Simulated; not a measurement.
An input meant for the cluster Ge₄O₁₀H₄ (charge 0, triplet; atoms displaced at random, 0.08 Å in each coordinate).

```yaml
crystal:
  periodic: [true, true, true]
  atoms:
    - {symbol: Ge, position_ang: [-1.451381, 2.254069, 0.978314]}
    - {symbol: Ge, position_ang: [0.439177, -1.302229, 1.095167]}
    - {symbol: Ge, position_ang: [-0.236941, 0.839907, -0.952019]}
    - {symbol: Ge, position_ang: [0.207031, -2.288455, -1.661940]}
    - {symbol: O, position_ang: [0.035007, -2.931795, -3.010445]}
    - {symbol: O, position_ang: [1.286582, 0.718353, -2.027352]}
    - {symbol: O, position_ang: [1.618901, -0.418861, 0.734332]}
    - {symbol: O, position_ang: [0.431314, 1.736413, 0.442913]}
    - {symbol: O, position_ang: [-0.752799, -0.894894, -0.687770]}
    - {symbol: O, position_ang: [-1.841164, 1.830958, -1.014033]}
    - {symbol: O, position_ang: [-0.559489, -0.975644, 2.293470]}
    - {symbol: O, position_ang: [0.940644, -2.838259, 0.012082]}
    - {symbol: O, position_ang: [-2.237130, 1.056847, 1.998348]}
    - {symbol: O, position_ang: [1.788156, -0.670462, -1.811708]}
    - {symbol: H, position_ang: [-1.711784, 0.256906, 2.146679]}
    - {symbol: H, position_ang: [1.744920, 0.585422, 1.107383]}
    - {symbol: H, position_ang: [-1.941948, 3.717499, 1.164173]}
    - {symbol: H, position_ang: [2.162811, -0.385976, -0.809089]}
basis:
  gaussian: {orbitals: aug-cc-pVDZ, fitting: {mean_field: cc-pVTZ-jkfit}}
magnetization: {spin_polarized: true, initial_magnetization: 2}
hamiltonian: {xc: {name: wB97X-V}}
output: {forces: true}
```

```sh
$ dft run in.yaml --threads 4 --pin off --events-out ev --progress --plain --max-ram 6963MiB
```

Output, abridged:

```
Error: YAML parse error: error: line 2 column 3: crystal: missing field `lattice` (a structure is typed as `lattice` and `atoms`, a molecule's as `atoms` in Å alone, or read from a run's directory, `checkpoint`)
 --> <input>:2:3
1 | crystal:
2 |   periodic: [true, true, true]
3 |   atoms:
4 |     - {symbol: Ge, position_ang: [-1.451381, 2.254069, 0.978314]}
```

(1) Something in this input is off. What?

Answers

(1) The species is marked periodic without a cell. The program refused the input.

The run behind this (18 atoms in its input) lasted 0.05 s of wall time on 4 threads of Intel Xeon at 2.5 GHz. The host was shared, so the time is rough. The program was a development build.
